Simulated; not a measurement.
# Molecular dynamics of CH3B2FO

input.yaml

```yaml
crystal:
  periodic: [false, false, false]
  atoms:
    - { symbol: B, position_ang: [0.012028, 1.71716, 0.715095] }
    - { symbol: C, position_ang: [0.416315, 0.393383, 0.637842] }
    - { symbol: B, position_ang: [-0.158067, -0.552068, -0.40565] }
    - { symbol: O, position_ang: [0.202093, -1.862485, -0.529581] }
    - { symbol: F, position_ang: [-1.113924, -0.093331, -1.310319] }
    - { symbol: H, position_ang: [-0.33372, 2.827053, 0.77214] }
    - { symbol: H, position_ang: [1.152818, -0.007163, 1.314804] }
    - { symbol: H, position_ang: [-0.177543, -2.422549, -1.194321] }
basis:
  gaussian: { orbitals: "6-31G" }
hamiltonian:
  xc: hf
md:
  timestep: 0.5
  n_steps: 166
  ensemble: nvt_nose_hoover
  temperature: 300.0
  initial_velocities: maxwell_boltzmann
  seed: 12865
scf:
  lower_state_search: "off"
```

Command:

```bash
$ dft run input.yaml --threads 1 --pin off --max-ram 2048MiB --backend cpu --events-out ev --progress --plain --runs-dir out
```

It starts from a relaxed structure.

Output, in part (one step line in 2, the closing report, with atoms numbered from 0):

```
md step     0: t =     0.00 fs  T =   300.0 K  F+E_penalty+E_count = -7164.05090028 eV  E_kin = 0.232668 eV  conserved = -7163.81823228 eV  (24 SCF iters)
md step     2: t =     1.00 fs  T =   283.3 K  F+E_penalty+E_count = -7164.03775816 eV  E_kin = 0.219688 eV  conserved = -7163.81807002 eV  (29 SCF iters)
md step     4: t =     2.00 fs  T =   244.1 K  F+E_penalty+E_count = -7164.00713468 eV  E_kin = 0.189340 eV  conserved = -7163.81779780 eV  (29 SCF iters)
md step     6: t =     3.00 fs  T =   203.1 K  F+E_penalty+E_count = -7163.97512864 eV  E_kin = 0.157484 eV  conserved = -7163.81765599 eV  (29 SCF iters)
md step     8: t =     4.00 fs  T =   171.3 K  F+E_penalty+E_count = -7163.95051883 eV  E_kin = 0.132843 eV  conserved = -7163.81770416 eV  (29 SCF iters)
md step    10: t =     5.00 fs  T =   146.0 K  F+E_penalty+E_count = -7163.93096529 eV  E_kin = 0.113221 eV  conserved = -7163.81779695 eV  (29 SCF iters)
md step    12: t =     6.00 fs  T =   121.2 K  F+E_penalty+E_count = -7163.91166863 eV  E_kin = 0.094022 eV  conserved = -7163.81773048 eV  (29 SCF iters)
md step    14: t =     7.00 fs  T =   102.5 K  F+E_penalty+E_count = -7163.89687138 eV  E_kin = 0.079463 eV  conserved = -7163.81752849 eV  (29 SCF iters)
md step    16: t =     8.00 fs  T =   103.7 K  F+E_penalty+E_count = -7163.89777186 eV  E_kin = 0.080436 eV  conserved = -7163.81749933 eV  (29 SCF iters)
md step    18: t =     9.00 fs  T =   126.4 K  F+E_penalty+E_count = -7163.91555638 eV  E_kin = 0.098024 eV  conserved = -7163.81775637 eV  (29 SCF iters)
md step    20: t =    10.00 fs  T =   151.8 K  F+E_penalty+E_count = -7163.93542483 eV  E_kin = 0.117730 eV  conserved = -7163.81800573 eV  (29 SCF iters)
md step    22: t =    11.00 fs  T =   161.1 K  F+E_penalty+E_count = -7163.94252666 eV  E_kin = 0.124928 eV  conserved = -7163.81801996 eV  (29 SCF iters)
md step    24: t =    12.00 fs  T =   152.2 K  F+E_penalty+E_count = -7163.93540240 eV  E_kin = 0.118068 eV  conserved = -7163.81787702 eV  (29 SCF iters)
md step    26: t =    13.00 fs  T =   135.6 K  F+E_penalty+E_count = -7163.92226581 eV  E_kin = 0.105167 eV  conserved = -7163.81776362 eV  (29 SCF iters)
md step    28: t =    14.00 fs  T =   119.8 K  F+E_penalty+E_count = -7163.90991868 eV  E_kin = 0.092922 eV  conserved = -7163.81778123 eV  (28 SCF iters)
md step    30: t =    15.00 fs  T =   104.1 K  F+E_penalty+E_count = -7163.89767915 eV  E_kin = 0.080725 eV  conserved = -7163.81785367 eV  (27 SCF iters)
md step    32: t =    16.00 fs  T =    84.3 K  F+E_penalty+E_count = -7163.88216919 eV  E_kin = 0.065392 eV  conserved = -7163.81778294 eV  (27 SCF iters)
md step    34: t =    17.00 fs  T =    66.9 K  F+E_penalty+E_count = -7163.86835188 eV  E_kin = 0.051902 eV  conserved = -7163.81754962 eV  (27 SCF iters)
md step    36: t =    18.00 fs  T =    68.7 K  F+E_penalty+E_count = -7163.86958982 eV  E_kin = 0.053318 eV  conserved = -7163.81746208 eV  (28 SCF iters)
md step    38: t =    19.00 fs  T =    95.8 K  F+E_penalty+E_count = -7163.89066295 eV  E_kin = 0.074300 eV  conserved = -7163.81767409 eV  (28 SCF iters)
md step    40: t =    20.00 fs  T =   133.0 K  F+E_penalty+E_count = -7163.91959973 eV  E_kin = 0.103186 eV  conserved = -7163.81790752 eV  (28 SCF iters)
md step    42: t =    21.00 fs  T =   162.8 K  F+E_penalty+E_count = -7163.94242752 eV  E_kin = 0.126231 eV  conserved = -7163.81794173 eV  (28 SCF iters)
md step    44: t =    22.00 fs  T =   180.9 K  F+E_penalty+E_count = -7163.95612195 eV  E_kin = 0.140312 eV  conserved = -7163.81785906 eV  (28 SCF iters)
md step    46: t =    23.00 fs  T =   192.7 K  F+E_penalty+E_count = -7163.96490230 eV  E_kin = 0.149475 eV  conserved = -7163.81781792 eV  (28 SCF iters)
md step    48: t =    24.00 fs  T =   200.9 K  F+E_penalty+E_count = -7163.97091077 eV  E_kin = 0.155791 eV  conserved = -7163.81788269 eV  (28 SCF iters)
md step    50: t =    25.00 fs  T =   200.4 K  F+E_penalty+E_count = -7163.97024273 eV  E_kin = 0.155415 eV  conserved = -7163.81798201 eV  (28 SCF iters)
md step    52: t =    26.00 fs  T =   184.5 K  F+E_penalty+E_count = -7163.95750629 eV  E_kin = 0.143102 eV  conserved = -7163.81794489 eV  (29 SCF iters)
md step    54: t =    27.00 fs  T =   157.0 K  F+E_penalty+E_count = -7163.93562679 eV  E_kin = 0.121801 eV  conserved = -7163.81771917 eV  (29 SCF iters)
md step    56: t =    28.00 fs  T =   134.7 K  F+E_penalty+E_count = -7163.91784968 eV  E_kin = 0.104503 eV  conserved = -7163.81755147 eV  (29 SCF iters)
md step    58: t =    29.00 fs  T =   129.9 K  F+E_penalty+E_count = -7163.91388458 eV  E_kin = 0.100748 eV  conserved = -7163.81763438 eV  (29 SCF iters)
md step    60: t =    30.00 fs  T =   137.5 K  F+E_penalty+E_count = -7163.91961326 eV  E_kin = 0.106648 eV  conserved = -7163.81777323 eV  (29 SCF iters)
md step    62: t =    31.00 fs  T =   147.7 K  F+E_penalty+E_count = -7163.92718380 eV  E_kin = 0.114572 eV  conserved = -7163.81776380 eV  (23 SCF iters)
md step    64: t =    32.00 fs  T =   160.4 K  F+E_penalty+E_count = -7163.93654001 eV  E_kin = 0.124390 eV  conserved = -7163.81768717 eV  (23 SCF iters)
md step    66: t =    33.00 fs  T =   180.4 K  F+E_penalty+E_count = -7163.95163962 eV  E_kin = 0.139906 eV  conserved = -7163.81770989 eV  (23 SCF iters)
md step    68: t =    34.00 fs  T =   205.6 K  F+E_penalty+E_count = -7163.97087295 eV  E_kin = 0.159489 eV  conserved = -7163.81787118 eV  (22 SCF iters)
md step    70: t =    35.00 fs  T =   223.8 K  F+E_penalty+E_count = -7163.98458382 eV  E_kin = 0.173605 eV  conserved = -7163.81805012 eV  (22 SCF iters)
md step    72: t =    36.00 fs  T =   221.9 K  F+E_penalty+E_count = -7163.98243618 eV  E_kin = 0.172073 eV  conserved = -7163.81805285 eV  (23 SCF iters)
md step    74: t =    37.00 fs  T =   200.1 K  F+E_penalty+E_count = -7163.96472837 eV  E_kin = 0.155181 eV  conserved = -7163.81783126 eV  (23 SCF iters)
md step    76: t =    38.00 fs  T =   174.6 K  F+E_penalty+E_count = -7163.94424663 eV  E_kin = 0.135414 eV  conserved = -7163.81765312 eV  (23 SCF iters)
md step    78: t =    39.00 fs  T =   158.1 K  F+E_penalty+E_count = -7163.93104510 eV  E_kin = 0.122612 eV  conserved = -7163.81774005 eV  (23 SCF iters)
md step    80: t =    40.00 fs  T =   145.3 K  F+E_penalty+E_count = -7163.92077175 eV  E_kin = 0.112674 eV  conserved = -7163.81786356 eV  (28 SCF iters)
md step    82: t =    41.00 fs  T =   127.7 K  F+E_penalty+E_count = -7163.90663695 eV  E_kin = 0.099055 eV  conserved = -7163.81777388 eV  (28 SCF iters)
md step    84: t =    42.00 fs  T =   111.3 K  F+E_penalty+E_count = -7163.89334548 eV  E_kin = 0.086334 eV  conserved = -7163.81758594 eV  (28 SCF iters)
md step    86: t =    43.00 fs  T =   109.5 K  F+E_penalty+E_count = -7163.89148738 eV  E_kin = 0.084892 eV  conserved = -7163.81753201 eV  (27 SCF iters)
md step    88: t =    44.00 fs  T =   126.0 K  F+E_penalty+E_count = -7163.90406263 eV  E_kin = 0.097713 eV  conserved = -7163.81768642 eV  (27 SCF iters)
md step    90: t =    45.00 fs  T =   149.1 K  F+E_penalty+E_count = -7163.92174260 eV  E_kin = 0.115644 eV  conserved = -7163.81792155 eV  (27 SCF iters)
md step    92: t =    46.00 fs  T =   161.2 K  F+E_penalty+E_count = -7163.93063751 eV  E_kin = 0.125023 eV  conserved = -7163.81800349 eV  (27 SCF iters)
md step    94: t =    47.00 fs  T =   156.3 K  F+E_penalty+E_count = -7163.92604690 eV  E_kin = 0.121185 eV  conserved = -7163.81784253 eV  (27 SCF iters)
md step    96: t =    48.00 fs  T =   145.3 K  F+E_penalty+E_count = -7163.91683525 eV  E_kin = 0.112691 eV  conserved = -7163.81769577 eV  (27 SCF iters)
md step    98: t =    49.00 fs  T =   138.2 K  F+E_penalty+E_count = -7163.91087061 eV  E_kin = 0.107166 eV  conserved = -7163.81780601 eV  (27 SCF iters)
md step   100: t =    50.00 fs  T =   127.5 K  F+E_penalty+E_count = -7163.90216846 eV  E_kin = 0.098847 eV  conserved = -7163.81795488 eV  (27 SCF iters)
md step   102: t =    51.00 fs  T =   102.8 K  F+E_penalty+E_count = -7163.88243504 eV  E_kin = 0.079689 eV  conserved = -7163.81785323 eV  (27 SCF iters)
md step   104: t =    52.00 fs  T =    71.1 K  F+E_penalty+E_count = -7163.85721883 eV  E_kin = 0.055107 eV  conserved = -7163.81758357 eV  (28 SCF iters)
md step   106: t =    53.00 fs  T =    52.1 K  F+E_penalty+E_count = -7163.84212087 eV  E_kin = 0.040440 eV  conserved = -7163.81741303 eV  (28 SCF iters)
md step   108: t =    54.00 fs  T =    59.0 K  F+E_penalty+E_count = -7163.84728184 eV  E_kin = 0.045765 eV  conserved = -7163.81749008 eV  (24 SCF iters)
md step   110: t =    55.00 fs  T =    86.1 K  F+E_penalty+E_count = -7163.86823095 eV  E_kin = 0.066805 eV  conserved = -7163.81773114 eV  (23 SCF iters)
md step   112: t =    56.00 fs  T =   115.9 K  F+E_penalty+E_count = -7163.89100055 eV  E_kin = 0.089914 eV  conserved = -7163.81787361 eV  (23 SCF iters)
md step   114: t =    57.00 fs  T =   138.3 K  F+E_penalty+E_count = -7163.90758667 eV  E_kin = 0.107243 eV  conserved = -7163.81774921 eV  (23 SCF iters)
md step   116: t =    58.00 fs  T =   161.5 K  F+E_penalty+E_count = -7163.92473138 eV  E_kin = 0.125279 eV  conserved = -7163.81759734 eV  (23 SCF iters)
md step   118: t =    59.00 fs  T =   195.3 K  F+E_penalty+E_count = -7163.95019908 eV  E_kin = 0.151490 eV  conserved = -7163.81775088 eV  (28 SCF iters)
md step   120: t =    60.00 fs  T =   228.6 K  F+E_penalty+E_count = -7163.97515775 eV  E_kin = 0.177257 eV  conserved = -7163.81802912 eV  (28 SCF iters)
md step   122: t =    61.00 fs  T =   241.1 K  F+E_penalty+E_count = -7163.98367487 eV  E_kin = 0.186962 eV  conserved = -7163.81806160 eV  (28 SCF iters)
md step   124: t =    62.00 fs  T =   229.5 K  F+E_penalty+E_count = -7163.97325082 eV  E_kin = 0.177977 eV  conserved = -7163.81785423 eV  (28 SCF iters)
md step   126: t =    63.00 fs  T =   208.5 K  F+E_penalty+E_count = -7163.95565972 eV  E_kin = 0.161736 eV  conserved = -7163.81765583 eV  (28 SCF iters)
md step   128: t =    64.00 fs  T =   193.3 K  F+E_penalty+E_count = -7163.94277987 eV  E_kin = 0.149943 eV  conserved = -7163.81763453 eV  (28 SCF iters)
md step   130: t =    65.00 fs  T =   186.0 K  F+E_penalty+E_count = -7163.93621367 eV  E_kin = 0.144279 eV  conserved = -7163.81775240 eV  (28 SCF iters)
md step   132: t =    66.00 fs  T =   178.7 K  F+E_penalty+E_count = -7163.92959729 eV  E_kin = 0.138617 eV  conserved = -7163.81779577 eV  (28 SCF iters)
md step   134: t =    67.00 fs  T =   169.3 K  F+E_penalty+E_count = -7163.92114818 eV  E_kin = 0.131306 eV  conserved = -7163.81762009 eV  (28 SCF iters)
md step   136: t =    68.00 fs  T =   170.5 K  F+E_penalty+E_count = -7163.92096926 eV  E_kin = 0.132231 eV  conserved = -7163.81746474 eV  (28 SCF iters)
md step   138: t =    69.00 fs  T =   192.6 K  F+E_penalty+E_count = -7163.93724411 eV  E_kin = 0.149344 eV  conserved = -7163.81765360 eV  (28 SCF iters)
md step   140: t =    70.00 fs  T =   221.8 K  F+E_penalty+E_count = -7163.95903129 eV  E_kin = 0.171983 eV  conserved = -7163.81799800 eV  (28 SCF iters)
md step   142: t =    71.00 fs  T =   232.5 K  F+E_penalty+E_count = -7163.96617735 eV  E_kin = 0.180345 eV  conserved = -7163.81811305 eV  (28 SCF iters)
md step   144: t =    72.00 fs  T =   214.8 K  F+E_penalty+E_count = -7163.95094376 eV  E_kin = 0.166585 eV  conserved = -7163.81795928 eV  (28 SCF iters)
md step   146: t =    73.00 fs  T =   178.8 K  F+E_penalty+E_count = -7163.92164309 eV  E_kin = 0.138671 eV  conserved = -7163.81774078 eV  (28 SCF iters)
md step   148: t =    74.00 fs  T =   140.8 K  F+E_penalty+E_count = -7163.89111702 eV  E_kin = 0.109206 eV  conserved = -7163.81763440 eV  (28 SCF iters)
md step   150: t =    75.00 fs  T =   109.3 K  F+E_penalty+E_count = -7163.86593276 eV  E_kin = 0.084755 eV  conserved = -7163.81765793 eV  (28 SCF iters)
md step   152: t =    76.00 fs  T =    83.6 K  F+E_penalty+E_count = -7163.84541837 eV  E_kin = 0.064841 eV  conserved = -7163.81765161 eV  (28 SCF iters)
md step   154: t =    77.00 fs  T =    65.8 K  F+E_penalty+E_count = -7163.83095678 eV  E_kin = 0.051018 eV  conserved = -7163.81747793 eV  (28 SCF iters)
md step   156: t =    78.00 fs  T =    68.8 K  F+E_penalty+E_count = -7163.83277481 eV  E_kin = 0.053396 eV  conserved = -7163.81733940 eV  (28 SCF iters)
md step   158: t =    79.00 fs  T =   101.9 K  F+E_penalty+E_count = -7163.85805495 eV  E_kin = 0.079025 eV  conserved = -7163.81753788 eV  (28 SCF iters)
md step   160: t =    80.00 fs  T =   150.3 K  F+E_penalty+E_count = -7163.89510757 eV  E_kin = 0.116571 eV  conserved = -7163.81788284 eV  (27 SCF iters)
md step   162: t =    81.00 fs  T =   188.2 K  F+E_penalty+E_count = -7163.92350205 eV  E_kin = 0.145998 eV  conserved = -7163.81799842 eV  (27 SCF iters)
md step   164: t =    82.00 fs  T =   204.9 K  F+E_penalty+E_count = -7163.93499220 eV  E_kin = 0.158947 eV  conserved = -7163.81788198 eV  (27 SCF iters)
md step   166: t =    83.00 fs  T =   207.2 K  F+E_penalty+E_count = -7163.93520130 eV  E_kin = 0.160700 eV  conserved = -7163.81774996 eV  (27 SCF iters)
Total energy: -7163.93520130 eV, -263.2697627580 hartree
Atom 0 at     0.044137     1.737216     0.748226 Å, force     0.149584    -0.104140     0.248329 eV/Å
Atom 1 at     0.400287     0.402708     0.614178 Å, force     0.484236    -0.044590     0.669705 eV/Å
Atom 2 at    -0.230236    -0.554887    -0.380528 Å, force     1.415180    -0.737187    -0.070769 eV/Å
Atom 3 at     0.205303    -1.857460    -0.517485 Å, force    -0.096273     0.353315     0.094662 eV/Å
Atom 4 at    -1.106653    -0.120501    -1.336774 Å, force    -0.770315     0.318177    -0.358985 eV/Å
Atom 5 at    -0.207929     2.856516     0.935429 Å, force    -0.093983     0.054879    -0.132072 eV/Å
Atom 6 at     1.249290     0.034058     1.226514 Å, force    -0.883943     0.216279    -0.558551 eV/Å
Atom 7 at     0.032800    -2.356872    -1.305436 Å, force    -0.204488    -0.056733     0.107681 eV/Å
Dipole moment:     0.064426     0.307650     0.076359 e Å
```

The run went to its last step. The conserved energy stayed within 0.11 meV per atom of its start (net change 0.06 meV per atom), so the integration is sound. The mean temperature of the second half is 50 % below the set value. A run of 0.083 ps of so small a system gives no equilibrium averages. Limits of this set-up: no polarisation functions.

The same pairs are bonded in the first frame and the last. Pairs count as bonded within 1.25 times the sum of covalent radii (0.12 Å more for H–H).

Last frame:

```xyz
8
Properties=species:S:1:pos:R:3
B 0.044 1.737 0.748
C 0.400 0.403 0.614
B -0.230 -0.555 -0.381
O 0.205 -1.857 -0.517
F -1.107 -0.120 -1.337
H -0.208 2.857 0.935
H 1.249 0.034 1.226
H 0.033 -2.357 -1.305
```

Time of the run: 89 s on 1 thread of Arm Neoverse V2 (shared host), peak memory 0.21 GiB.
